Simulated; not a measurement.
The cation of `C=CC(C=C)=CC` at the neutral geometry.

```yaml
crystal:
  periodic: [false, false, false]
  atoms:
    - {symbol: C, position_ang: [2.217273, -0.069184, -0.124340]}
    - {symbol: C, position_ang: [1.051034, 0.511721, 0.141418]}
    - {symbol: C, position_ang: [-0.280434, -0.067407, -0.088152]}
    - {symbol: C, position_ang: [-0.559035, -0.879554, -1.274287]}
    - {symbol: C, position_ang: [0.189176, -1.013764, -2.367357]}
    - {symbol: C, position_ang: [-1.291379, 0.149748, 0.773500]}
    - {symbol: C, position_ang: [-1.255290, 0.933617, 2.035073]}
    - {symbol: H, position_ang: [2.281912, -1.062768, -0.551602]}
    - {symbol: H, position_ang: [3.150137, 0.432531, 0.104359]}
    - {symbol: H, position_ang: [1.068006, 1.498517, 0.595965]}
    - {symbol: H, position_ang: [-1.518816, -1.391287, -1.245467]}
    - {symbol: H, position_ang: [-0.154093, -1.622683, -3.194952]}
    - {symbol: H, position_ang: [1.142776, -0.514128, -2.481937]}
    - {symbol: H, position_ang: [-2.248531, -0.309890, 0.535525]}
    - {symbol: H, position_ang: [-0.279917, 1.374129, 2.237565]}
    - {symbol: H, position_ang: [-1.511876, 0.294896, 2.887381]}
    - {symbol: H, position_ang: [-2.000933, 1.735516, 2.017309]}
basis:
  gaussian: {orbitals: def2-TZVPP}
total_charge: 1
magnetization: {spin_polarized: true, initial_magnetization: 1}
hamiltonian: {xc: {name: wB97M-V}}
```

```sh
$ dft run in.yaml --threads 2 --pin off --events-out ev --progress --plain --max-ram 22528MiB --backend cuda --devices 0, --max-vram 18GiB
```

Shortened log:

```
Functional definition: wB97M-V
1850 factors; their error is unknown
483 factors; integrals over basis functions are off by at most 7.6e-6 eV
mean field evaluation 1: about -7402.6673 eV, gradient 4.3e1 eV
mean field evaluation 2: about -7407.8660 eV, gradient 2.7e1 eV
mean field evaluation 4: about -7411.4182 eV, gradient 2.0e0 eV
mean field evaluation 8: about -7411.4622 eV, gradient 1.3e-1 eV
mean field evaluation 16: about -7411.4308 eV, gradient 3.6e-3 eV
mean field -7411.43077613 eV, -272.3650573746 hartree, gradient 6.7e-5 eV, S^2 0.774633; 2 other end points of the search recorded, 0 dependent functions left out
reference -7411.43083253 eV, -272.3650594473 hartree; 26, 25 occupied and 331, 332 virtual orbitals, 1850 factors
Total energy: -7411.43083253 eV, -272.3650594473 hartree
```

Hardware: 2 threads of an AMD EPYC 7R13 on a shared host and a share of an NVIDIA H100 80 GB. Wall time 12 s, peak host memory 1.1 GiB.
